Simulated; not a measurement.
Si4C, relaxed as a singlet with RKS B3LYP-D4/def2-SVP, starting from the GFN2-xTB geometry. Force threshold 0.02 eV/Å.

The structure comes from a short search, and lower isomers may exist.

Start:

Cartesian coordinates in Å:
```
Si 0.9187 1.6612 0.4587
Si -0.7242 -1.7892 -1.2581
Si 0.9039 -0.3990 1.4286
Si -1.0916 1.0730 -0.3930
C -0.0068 -0.5460 -0.2362
```

(1) Estimate the energy that the relaxation releases and the steps that it takes.

(2) Does the start keep its bonding?

(3) Predict the relaxed structure.

Results:

(1) 23.2 kcal/mol, in 13 steps; 11 s on 4 threads of Arm Neoverse V1 on a shared host. No frequencies were taken in this run, so the end may be a saddle point.

(2) Bonds formed: Si1–C5, Si2–Si4 (atoms count from 1).

(3) 
Cartesian coordinates in Å:
```
Si 0.9066 1.3406 -0.0354
Si -0.5928 -1.1446 -1.4467
Si 0.9029 -0.3441 1.6804
Si -1.3585 0.8278 -0.3054
C 0.1417 -0.6798 0.1070
```
Bond lengths: 4 × C–Si 1.78 to 2.17 Å; 3 × Si–Si 2.34 to 2.40 Å.
